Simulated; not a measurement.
Reactions of C$_{3}$H$_{7}$FSi (`C=C(F)C[SiH3]`).

Calculated with an electronic-structure code (gas phase, PBE0-D4/def2-TZVP geometries, no zero-point term in ΔE). CCSD(T)/CBS is the MP2 limit (def2-TZVPP, def2-QZVPP) plus CCSD(T) − MP2 in def2-TZVPP, frozen cores. This one scheme is used for every species. Triplets are unrestricted, without spin–orbit coupling. For As outer-core shells are correlated without core-valence functions, which leaves a few kJ/mol of doubt a bond. Scalar relativity is left out up to krypton. Each species was taken in one conformer, which may not be the lowest.

Question: Order these by ΔE at CCSD(T)/CBS, lowest first. (Estimate.)
A. `C=C(F)C[SiH3]` + `[NH2][AlH2]` → `C=C(F)[NH][AlH2]` + `C[SiH3]`
B. `C=C(F)C[SiH3]` → `C[C@@H]1C[Si@@H]1F`
C. `C=C(F)C[SiH3]` → `C=C(F)[SiH3]` + `[CH2]` (triplet)
D. `C=C(F)C[SiH3]` + BH₃ → `BC(=C)C[SiH3]` + H–F
E. `C=C(F)C[SiH3]` + `F[Si](F)(S)Cl` → `F[Si](F)([SiH3])Cl` + `C=C(F)CS`
F. `C=C(F)C[SiH3]` → `C/C=C(\F)[SiH3]`
G. `C=C(F)C[SiH3]` → `C=C([SiH3])CF`
H. `C=C(F)C[SiH3]` + `O[AsH2]` → `O[AsH][SiH3]` + `C=C(C)F`

Answer: B (-145.0 kJ/mol), D (-94.9 kJ/mol), H (-30.9 kJ/mol), A (+0.9 kJ/mol), F (+10.3 kJ/mol), G (+20.3 kJ/mol), E (+110.8 kJ/mol), C (+458.2 kJ/mol).

Largest T1 diagnostic: 0.013, for `C=C(F)[SiH3]`.

Wall-clock times of runs on species here (2 to 14 atoms): PBE0-D4/def2-TZVPP single point (18 runs), 0.15 to 4.5 s each; PBE0-D4/def2-TZVP vibrational analysis (15 runs), 1.2 s to 4.6 min each. They ran on 2 to 4 threads of various AMD EPYC, Arm Neoverse and Intel Xeon processors (where recorded). Some hosts were shared, and the program was a development build.
